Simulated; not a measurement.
Input:

Input:
```yaml
crystal:
  periodic: [false, false, false]
  atoms:
    - {symbol: N, position_ang: [-0.00000000, -0.00000000, -1.05712003]}
    - {symbol: P, position_ang: [0.00000000, 0.00000000, 0.49332268]}
basis:
  gaussian:
    orbitals: def2-TZVPD
hamiltonian:
  xc: {name: wB97X}
```

Task: Which total energy does the run end on?

Result: -396.06205 Eh (wB97X/def2-TZVPD). The basis has 80 functions.
